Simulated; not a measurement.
CH3NSSi (`N#CS[SiH3]`) at its PBE0-D4/def2-TZVP geometry, where that method's forces vanish. Charge 0, multiplicity 1.

| atom | x (Å) | y (Å) | z (Å) |
| --- | --- | --- | --- |
| N1 | -2.127 | 0.666 | 1.623 |
| C2 | -1.605 | -0.093 | 0.925 |
| S3 | -0.866 | -1.217 | -0.086 |
| Si4 | 0.879 | -0.004 | -0.534 |
| H5 | 1.611 | 0.279 | 0.719 |
| H6 | 1.661 | -0.873 | -1.444 |
| H7 | 0.447 | 1.243 | -1.203 |

Q: For each bond, give half the difference of the two atoms' forces along it (eV/Å; positive pushes the atoms apart) under PBE-D4, r2SCAN-D4, B3LYP-D4, ωB97M-V in def2-TZVPP. (An estimate is asked.)

A: Computed: 
```
  bond  length (Å)  PBE-D4  r2SCAN-D4  B3LYP-D4  ωB97M-V
 N1–C2       1.155    1.60       0.71     -0.04    -0.58
 C2–S3       1.683   -0.65      -0.38      0.16     0.57
S3–Si4       2.172    0.11       0.06      0.19     0.07
Si4–H5       1.479    0.07      -0.02     -0.08    -0.12
Si4–H6       1.481    0.09      -0.03     -0.10    -0.12
Si4–H7       1.479    0.07      -0.02     -0.08    -0.12
```

B3LYP here is the variant with VWN-RPA as its local correlation; programs differ in this.

Wall-clock times of runs on this molecule (7 atoms): PBE-D4/def2-TZVPP single point, 2.1 s; r2SCAN-D4/def2-TZVPP single point, 2.8 s; wB97M-V/def2-TZVPP single point, 6.5 s; PBE0-D4/def2-TZVP vibrational analysis, 98 s. They ran on 2 threads of Intel Xeon Platinum 8488C. The hosts were shared, and the program was a development build.
